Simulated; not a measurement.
Sr4+, configuration [Ar] 3d10 4s2 4p3 4d1 (not the ground configuration).

All-electron calculation, Dirac Kohn-Sham, RPBE, spin-unpolarised, spherical densities, point nucleus; open shells fill j = l - 1/2 first. Program: a radial shooting solver on a logarithmic mesh with Libxc functionals.

Energy parts (eV):
part                       energy
total                  -86390.078
kinetic                 88998.653
electron-nucleus      -206796.734
Hartree                 34232.467
exchange-correlation    -2824.464

Orbitals (lengths in bohr, moments of r in powers of bohr):
orbital  occ.  eigenvalue (eV)   <1/r>  small-component weight
1s1/2       2        -15985.05   39.00                1.91e-02
2s1/2       2        -2208.460   8.782                3.84e-03
2p1/2       2        -2014.215   8.752                3.83e-03
2p3/2       4        -1945.787   8.412                3.73e-03
3s1/2       2        -384.4151   2.938                9.70e-04
3p1/2       2        -313.8378   2.828                9.17e-04
3p3/2       4        -303.3259   2.747                8.89e-04
3d3/2       4        -179.5481   2.528                7.75e-04
3d5/2       6        -177.7070   2.507                7.67e-04
4s1/2       2         -85.9003   1.044                2.04e-04
4p1/2       2         -67.1892  0.9410                1.72e-04
4p3/2       1         -65.7668  0.9220                1.67e-04
4d3/2       1         -38.3493  0.7025                1.06e-04
4d5/2       0         -38.1848  0.6990                1.05e-04

The highest occupied level is 4d3/2 at -38.349 eV. The density falls to 0.001 e/bohr^3 at r = 3.21 bohr.

Time and hardware: the calculation behind this took 0.13 s (wall time) on one thread (processor not recorded).
